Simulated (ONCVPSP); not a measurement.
## PBE ONCV dataset for uranium (U), scalar-relativistic all-electron reference.

U, optimised norm-conserving Vanderbilt (ONCV), made with ONCVPSP 4.0.1 (PBE, scalar-relativistic). Core [Xe] 4f14, reference 5d10 5f3 6s2 6p6 6d1 (charge +2). Waves: 6s: rc 2.30 bohr, ncon 3, nbas 6, qcut 5.6 1/bohr, 2 projectors, debl 2.2 Ha; 6p: rc 2.75 bohr, ncon 4, nbas 8, qcut 4 1/bohr, 2 projectors, debl 2.2 Ha; 5d+6d: rc 1.65 bohr, ncon 4, nbas 9, qcut 7.7 1/bohr, 2 projectors; 5f: rc 1.80 bohr, ncon 5, nbas 10, qcut 9.4 1/bohr, 2 projectors, debl 2.5 Ha. Local part: polynomial inside 1.60 bohr (lpopt 5, dvloc0 0 Ha). Core correction: polynomial model core, fcfact 0.28.

In the s channel the program set the typed energies aside and used -2.240, 0.050 Ha. In the p channel the program set the typed energies aside and used -1.333, 0.050 Ha.

All-electron outer shells of the reference configuration (PBE, scalar-relativistic, ld1.x):

```csv
shell,level (eV),outermost node (bohr),outermost maximum (bohr)
5d,-112.04,0.43,0.80
6s,-60.96,0.78,1.35
6p,-36.28,0.89,1.61
5f,-16.33,0.44,1.05
6d,-14.18,1.07,2.29
```

Problem. Estimate the cutoffs (Ha) at which the residual kinetic energy of the hardest occupied pseudo-wave falls to 1 and 0.1 mHa per electron.

Solution. 37 Ha and 100 Ha.

Problem. Does the potential have ghost states?

Solution. No bound ghost flagged; GHOST(+) flagged for s at 6.6 eV, p at 55.3 eV.

Its largest configuration-test error is +14 meV (5d10 5f3 6s2 6p6 6d1 7s2). 1 of 4 tests not solved or not reliable.

The ONCVPSP run behind this took 5.5 s on one thread (processor not recorded).
